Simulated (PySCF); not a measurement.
Ligand exchange on a metal centre used in film growth or etching (Zr CH3-H). Isolated molecules, 0 K electronic values unless said otherwise. One relaxed conformer stands for each flexible species; it need not be the lowest.

These are TPSSh-D3(BJ)/def2-TZVP // PBE-D3(BJ)/def2-SVP run with PySCF 2.14.0 values and carry that method's errors. All candidates: neutral, multiplicity 1. 

```
Item              Value
-------------  --------
HOMO–LUMO gap   5.06 eV
HOMO           -7.96 eV
dipole moment    0.00 D
```

**Question.** Identify which member has these values.
A. [Zr(CH3)4]
B. [Zr(H)4]
C. [Zr(CH3)3(H)]

**Answer.** B, [Zr(H)4]. The others give [Zr(CH3)3(H)]: 5.36 eV, -6.91 eV, 1.06 D; [Zr(CH3)4]: 5.48 eV, -6.71 eV, 0.00 D
